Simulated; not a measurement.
Values are calculated unless marked as measured or tabulated.
Cf71+, 27 electrons, occupied as [Ar] 3d9.

Code: a radial shooting solver on a logarithmic mesh with Libxc functionals. Model: scalar-relativistic Kohn-Sham, PBEsol, spin-polarised, spherical densities, finite nucleus; open shells are filled with parallel spins first (spin-orbit coupling, left out, can overturn this in heavy ions); Fermi nuclear charge, rms radius 5.84 fm (estimated from 0.836 A^(1/3) + 0.57 fm).

Energy parts (Ry):
part                        energy
total                  -55881.0664
kinetic                 69285.5977
electron-nucleus      -131981.8114
Hartree                  7472.0584
exchange-correlation     -656.9111

Orbitals (lengths in bohr, moments of r in powers of bohr):
orbital  occ.  eigenvalue (Ry)  <1/r>       <r^4>
1s up       1        -10325.65  138.0   1.389e-07
1s down     1        -10325.64  138.0   1.389e-07
2s up       1        -2270.521  32.67  0.00001816
2s down     1        -2270.121  32.67  0.00001816
2p up       3        -1911.199  26.29  0.00001758
2p down     3        -1910.843  26.29  0.00001757
3s up       1        -830.8746  12.27   0.0005809
3s down     1        -830.3638  12.27   0.0005814
3p up       3        -730.6695  10.51   0.0006983
3p down     3        -730.1823  10.51   0.0006991
3d up       5        -657.1999  9.673   0.0005139
3d down     4        -656.5993  9.670   0.0005149
4s up       0        -419.7723  6.115    0.007514
4s down     0        -419.5855  6.112    0.007524
4p up       0        -381.3930  5.447    0.009258
4p down     0        -381.2204  5.445    0.009271

The highest occupied level is 3d down at -8933.5 eV. Summed over all electrons, <r^2> = 0.3493 bohr^2, which gives a Langevin (diamagnetic) susceptibility term of -0.277 x 10^-6 cm^3/mol.

The calculation behind this needed 0.14 s on one thread (processor not recorded).
